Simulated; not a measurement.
One change: `CC(O)[SeH]` becomes `B[Se]C(C)O`.

PBE0-D4/def2-TZVP geometries, multiplicity 1. Each molecule was computed in one conformer, which needn't be the lowest.

Scalar relativity is left out up to krypton.

```
                                          property  `CC(O)[SeH]`
size of the dipole moment (ωB97M-V/def2-TZVPP) / D          2.62
             LUMO energy (ωB97M-V/def2-TZVPP) / eV          1.99
                 LUMO energy (PBE/def2-TZVPP) / eV         -0.76
              HOMO–LUMO gap (PBE0/def2-TZVPP) / eV          6.77
    size of the dipole moment (PBE/def2-TZVPP) / D          2.56
                 HOMO energy (PBE/def2-TZVPP) / eV         -5.44
```

Task: Give the same properties after the change, and the shifts. (Best estimate.)

Result: Computed: 
```tsv
property	`B[Se]C(C)O`	shift
size of the dipole moment (ωB97M-V/def2-TZVPP) / D	1.16	-1.46
LUMO energy (ωB97M-V/def2-TZVPP) / eV	0.56	-1.43
LUMO energy (PBE/def2-TZVPP) / eV	-2.21	-1.45
HOMO–LUMO gap (PBE0/def2-TZVPP) / eV	6.22	-0.55
size of the dipole moment (PBE/def2-TZVPP) / D	1.19	-1.37
HOMO energy (PBE/def2-TZVPP) / eV	-6.38	-0.94
```

With PBE0 the HOMO falls by 0.93 eV and the LUMO falls by 1.48 eV, so the gap narrows by about 0.55 eV. PBE moves the HOMO by -0.94 eV and ωB97M-V by -0.86 eV. Dipoles are sizes alone; their direction can turn.

Spin–orbit coupling is left out; it splits and shifts lone-pair levels of the heavy atoms by tenths of an eV.

Positive LUMOs are unbound, so they and the gaps depend on the basis.

Wall-clock times of runs on species here (10 to 12 atoms): PBE0-D4/def2-TZVPP single point (2 runs), 2.2 to 3.7 s each; wB97M-V/def2-TZVPP single point (2 runs), 8.5 to 15 s each; PBE0-D4/def2-TZVP relaxation (2 runs), 23 s to 4 min each. They ran on 4 threads of Arm Neoverse V1 or Arm Neoverse V2. The hosts were shared, so the times are rough. The program was a development build.
